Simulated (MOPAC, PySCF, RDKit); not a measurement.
The same groups moved round the core (propene amino). All species are isolated molecules in the gas phase. One relaxed conformer stands for each flexible species; it need not be the lowest. Strings in code marks are SMILES.

Quantity: electronic energy of isomers of C3H7N relative to `C=C(C)N`, in kJ/mol. Semi-empirical values (MOPAC) are differences of heats of formation. Force-field values (RDKit) are differences of steric energies, which aren't made for comparing isomers with other bonds.

Level 1: B3LYP/3-21G // r2SCAN-D4/def2-TZVP (PySCF)
Level 2: PBE/6-31G* // r2SCAN-D4/def2-TZVP (PySCF)
Level 3: MMFF94, relaxed from the DFT geometry (RDKit)
Level 4: PM6 // r2SCAN-D4/def2-TZVP (MOPAC)

```
species    level 1  level 2  level 3  level 4
---------  -------  -------  -------  -------
`C/C=C\N`    10.65     9.58     8.37    13.86
`C/C=C/N`    10.22     7.70     3.89    12.28
`C=CCN`       48.4     43.6   -38.19     45.8
```
